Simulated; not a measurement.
Coulomb parameter of the 4f shell of the thulium ion Tm2+ in the model configuration [Xe] 4f12 6s1, as a second difference U = [E(n + 0.5) + E(n - 0.5) - 2 E(n)] / (0.5)^2 with all orbitals relaxed. "Bare": the charge of the atom changes with n. "Screened": the 6s shell takes up the change at fixed total charge, which measures U(4f,4f) + U(6s,6s) - 2 U(4f,6s). Method: scalar-relativistic Kohn-Sham, LDA (Slater exchange, Perdew-Wang correlation), spin-unpolarised, spherical densities, finite nucleus; Fermi nuclear charge, rms radius 5.2256 fm; computed with a radial shooting solver on a logarithmic mesh with Libxc functionals. Estimate both.

Answer. U(bare) = 18.563 eV, U(screened by 6s) = 7.747 eV, against the Slater integral F0(4f,4f) = 33.893 eV with frozen orbitals.

Timing: 5 timed runs behind this took 0.17 to 0.2 s of wall time each (median 0.18 s), on one thread (processor not recorded).
